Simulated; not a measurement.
A set of 12 reactions (bond dissociation), with CCSD(T)/CBS values in kJ/mol:

```
                                                      reaction     ΔE
`CC(C)(C)[O][Ga]([F])[Cl]` → `C[C](C)C`• + `[O][Ga]([F])[Cl]`•  444.1
                `Cl[SiH2][S][GeH3]` → Cl• + `[SiH2][S][GeH3]`•  466.1
                                `COB(F)F` → `F[B]F`• + `C[O]`•  606.9
                                 `CSCO` → `[CH2]SC`• + `[OH]`•  395.5
                          `N[Si](O)(F)Cl` → F• + `N[Si](O)Cl`•  687.7
                                `CCOCF` → `[CH2]F`• + `CC[O]`•  425.8
              `C[O][Ga]([OH])[Cl]` → `[OH][Ga][Cl]`• + `C[O]`•  409.2
                    `BO[CH2][GeH3]` → `[CH2][GeH3]`• + `B[O]`•  341.3
                          `N[Si](O)(F)Cl` → Cl• + `N[Si](O)F`•  505.7
                                         `FBS` → `F[B]S`• + H•  460.0
      `[Cl][Sn]([Cl])([Cl])[Cl]` → Cl• + `[Cl][Sn]([Cl])[Cl]`•  366.5
                      `N[SiH2]B(O)Cl` → `O[B]Cl`• + `N[SiH2]`•  369.0
```

Program: an electronic-structure code. Geometries: PBE0-D4/def2-TZVP. ΔE: electronic, gas phase. CCSD(T)/CBS adds triple-zeta CCSD(T) − MP2 to the extrapolated MP2 energy (def2 sets, frozen cores). Small cases extrapolate CCSD(T) itself. DFT in def2-TZVPP. B3LYP here is the variant with VWN-RPA as its local correlation; programs differ in this. Open shells (•) are unrestricted, without spin–orbit coupling. Spin–orbit coupling would lower the free atoms: a little for Cl, F. Elements past krypton have def2 core potentials. For Ga, Ge, Sn outer-core shells are correlated without core-valence functions, so the limit isn't a true one: a few kJ/mol of doubt a bond, and 10 to 20 or more in all where bonds break to atoms. Scalar relativity is left out up to krypton. Each species was taken in one conformer, which may not be the lowest.

**Question.** Give the mean, mean absolute and largest difference (level minus CCSD(T)/CBS, kJ/mol) for: PBE-D4, PBE0-D4, ωB97M-V, B2PLYP, PBE, r2SCAN, PBE0, B3LYP, MP2/def2-TZVPP, CCSD(T)/def2-TZVPP, SCS-MP2/def2-QZVPP, HF/CBS(def2), MP2/CBS(def2), CCSD/CBS(def2). (An estimate is asked.)

**Answer.** The calculation gave: 
```csv
level,mean,mean absolute,largest
PBE-D4,-25.6,25.7,-47.8
PBE0-D4,-25.2,25.2,-44.5
ωB97M-V,-6.6,9.4,-29.6
B2PLYP,-23.7,23.7,-36.7
PBE,-32.5,32.5,-56.4
r2SCAN,-36.1,36.1,-55.6
PBE0,-31.2,31.2,-52.0
B3LYP,-42.2,42.2,-68.6
MP2/def2-TZVPP,13.8,17.0,39.9
CCSD(T)/def2-TZVPP,-13.4,13.4,-20.4
SCS-MP2/def2-QZVPP,12.6,12.6,34.7
HF/CBS(def2),-137.8,137.8,-194.1
MP2/CBS(def2),27.4,28.4,52.2
CCSD/CBS(def2),-9.3,9.3,-17.8
```

The largest T1 diagnostic in the set is 0.040, for `B[O]`• (customary mark 0.045).

CCSD(T)/CBS is a level of theory with its own doubt, and the functionals carry their triple-zeta basis error, so these figures describe this set and don't rank the functionals.

Wall-clock times of runs on species here (2 to 17 atoms): PBE-D4/def2-TZVPP single point (29 runs), 0.61 to 12 s each on 2 to 4 threads, plus one NVIDIA H100 GPU for one of the runs; wB97M-V/def2-TZVPP single point (29 runs), 1.1 to 37 s each on 2 to 4 threads, plus one NVIDIA H100 GPU for one of the runs; PBE0-D4/def2-TZVP relaxation (29 runs), 1.4 s to 2 min each on 2 to 4 threads, plus one NVIDIA H100 GPU for 2 of the runs; PBE0-D4/def2-TZVP vibrational analysis (24 runs), 2.7 s to 2.4 min each on 2 to 4 threads. They ran on various AMD EPYC, Arm Neoverse and Intel Xeon processors (where recorded). Some hosts and some GPUs were shared, so the times are rough. The program was a development build.
